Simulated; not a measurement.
Consider the hydrogenolysis of the Si–O bond: `O=C1O[Si]1(O)F` + H₂ → `O=C1O[SiH]1F` + H₂O.

Program: an electronic-structure code. Geometries: PBE0-D4/def2-TZVP. ΔE: electronic, gas phase. CBS: MP2 limit from def2 TZ/QZ plus the TZ coupled-cluster correction, frozen cores. This one scheme is used for every species. DFT in def2-TZVPP. One conformer a species, not always the lowest.

`O=C1O[Si]1(O)F`:

Z-matrix (Å, degrees):
```
Si
O 1 1.606
C 1 1.799 2 126.1
F 1 1.577 2 109.3 3 164.8
O 1 1.650 2 118.0 3 -58.0
H 2 0.960 1 119.9 3 -156.2
O 3 1.172 1 171.9 2 80.4
```

H₂:

Z-matrix (Å, degrees):
```
H
H 1 0.746
```

`O=C1O[SiH]1F`:

```xyz
6

O    -2.077    0.669    0.722
C    -1.037    0.294    0.322
O    -0.722   -0.324   -0.902
Si    0.683   -0.151   -0.002
F     1.745    0.878   -0.549
H     1.406   -1.365    0.409
```

H₂O:

Z-matrix (Å, degrees):
```
O
H 1 0.960
H 1 0.960 2 105.1
```

Problem. Is it downhill or uphill in electronic energy at CCSD(T)/CBS, and by how much? (An estimate is asked.)

Solution. Computed: Uphill: ΔE = +23.1 kcal/mol.

Problem. What do these levels give: PBE-D4, PBE0-D4, PBE-QIDH, PBE, CCSD/def2-TZVPP, HF/CBS(def2)? (Best estimate.)

Solution. Computed: PBE-D4 22.1, PBE0-D4 22.1, PBE-QIDH 23.0, PBE 21.2, CCSD/def2-TZVPP 22.8, HF/CBS(def2) 22.2 kcal/mol.

Largest T1 diagnostic among the species: 0.017.

At CCSD(T), def2-SVP lies −3.2 kcal/mol from the extrapolated value and def2-TZVPP +0.4 kcal/mol. From BLYP to BHLYP (50 % exact exchange), in def2-TZVPP and without D4, ΔE moves by +0.8 kcal/mol.

Wall-clock times of runs on species here (2 to 7 atoms): PBE-D4/def2-TZVPP single point (4 runs), 0.1 to 2.3 s each; CCSD(T)/def2-SVP single point (4 runs), 0.1 to 3 s each; PBE0-D4/def2-TZVP relaxation (4 runs), 0.15 to 39 s each; PBE0-D4/def2-TZVP vibrational analysis (4 runs), 0.15 to 88 s each. They ran on 2 to 4 threads of Arm Neoverse V1 or Intel Xeon 6975P-C (where recorded). Some hosts were shared with other jobs. The program was a development build.
